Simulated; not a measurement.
The numbers below are computed, except where a source is named.
Question: The mean radii <r> (bohr) of the occupied orbitals of an atom or ion are listed with their occupations. Code: a radial shooting solver on a logarithmic mesh with Libxc functionals. Model: scalar-relativistic Kohn-Sham, PBE, spin-polarised, spherical densities, point nucleus.

| orbital | occ. | <r> |
|---|---|---|
| 1s down | 1 | 0.009712 |
| 1s up | 1 | 0.009712 |
| 2s up | 1 | 0.04089 |
| 2s down | 1 | 0.04089 |
| 2p up | 3 | 0.04157 |
| 2p down | 3 | 0.04157 |
| 3s up | 1 | 0.1070 |
| 3s down | 1 | 0.1070 |
| 3p up | 3 | 0.1173 |
| 3p down | 3 | 0.1173 |
| 3d up | 5 | 0.1083 |
| 3d down | 5 | 0.1083 |
| 4s up | 1 | 0.2280 |
| 4s down | 1 | 0.2280 |
| 4p up | 3 | 0.2571 |
| 4p down | 3 | 0.2571 |
| 4d up | 5 | 0.2653 |
| 4d down | 5 | 0.2652 |
| 4f up | 7 | 0.2511 |
| 4f down | 7 | 0.2510 |
| 5s up | 1 | 0.4450 |
| 5s down | 1 | 0.4444 |
| 5p up | 3 | 0.5106 |
| 5p down | 3 | 0.5103 |
| 5d up | 5 | 0.5618 |
| 5d down | 5 | 0.5618 |
| 6s up | 1 | 0.8147 |
| 6s down | 1 | 0.8174 |
| 5f up | 4 | 0.6166 |
| 6p up | 3 | 0.9368 |
| 6p down | 3 | 0.9400 |

Name the element and its charge. Open shells, if any, are filled with parallel spins first.

Answer: Z = 112, copernicium, charge +22: Cn22+ in [Rn] 5f4. The 1s radius gives Z: for a bare nucleus <r> = (2 gamma + 1)/(2Z) with gamma = sqrt(1 - (Z/c)^2), 0.009609 bohr for Z = 112, and screening makes it slightly larger (0.009712 here). The occupations add up to 90, and the charge is Z minus that.

Time and hardware: the calculation behind this needed 0.43 s of wall time on one thread (processor not recorded).
